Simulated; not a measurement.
PBE against B3LYP (VWN5) for C2H8Ge2 (SMILES C=[CH][GeH2][GeH3]), multiplicity 1. Each level is taken at its own relaxed geometries (where no basis is named, def2-TZVP; DFT functionals carry a dispersion term only where D3 is named).

The structure compared is the lowest at B3LYP (VWN5) among those that both levels reach and that pass the checks made (modes over 15 cm⁻¹, clear bonding, no singlet with degenerate open orbitals and, where defined, T1 under 0.022 for singlets or 0.03 for open shells and <S²> within 0.1 of the pure value). Its geometry at B3LYP (VWN5):

```xyz
12

C     -2.2989    -0.7067     0.3708
C     -1.2746    -0.5555    -0.4634
Ge     0.0259     0.8989    -0.3420
Ge     2.2586     0.0579     0.2121
H     -2.9957    -1.5343     0.2778
H     -2.4924    -0.0126     1.1823
H     -1.1337    -1.2852    -1.2568
H      0.0983     1.6450    -1.6925
H     -0.4530     1.8870     0.7423
H      2.2551    -0.6285     1.5914
H      3.2851     1.2070     0.2439
H      2.7244    -0.9721    -0.8361
```
Charge 0, spin multiplicity 1.

```tsv
quantity	PBE	B3LYP (VWN5)	PBE − B3LYP (VWN5)
C=[CH][GeH2][GeH3] (Cs) above C=[CH][GeH2][GeH3] (C1) [another conformation, C–C–Ge–Ge torsions 0° against 114°] (kcal/mol)	0.5	0.6	-0.1
Cs saddle (mode on H atoms) above the C1 minimum (kcal/mol)	1.6	1.6	0.0
mean C–C bond (Å)	1.338	1.330	+0.008
mean C–Ge bond (Å)	1.954	1.955	-0.001
mean C–H bond (Å)	1.094	1.086	+0.008
mean Ge–Ge bond (Å)	2.443	2.449	-0.006
mean Ge–H bond (Å)	1.550	1.542	+0.008
highest mode (cm⁻¹)	3125	3187	-62
harmonic zero-point energy (kcal/mol)	49.22	50.61	-1.39
```

Energy differences are electronic, without zero-point terms. The ab initio and DFT runs are restricted. Only some starts were tried; other isomers or loose complexes may lie lower. Modes are matched by rank, not by symmetry. 

B3LYP (VWN5) is itself an approximate functional, so these are differences between two approximations. Differences are taken before rounding.
Bonds are judged by distance (1.2 times the sum of covalent radii, 1.32 for bridging hydrogen, 1.5 where pieces are held stiffly; atoms across a flat four-ring of two O, N, S or halogen bridges, and doubly bridged s-block atoms, are not joined).
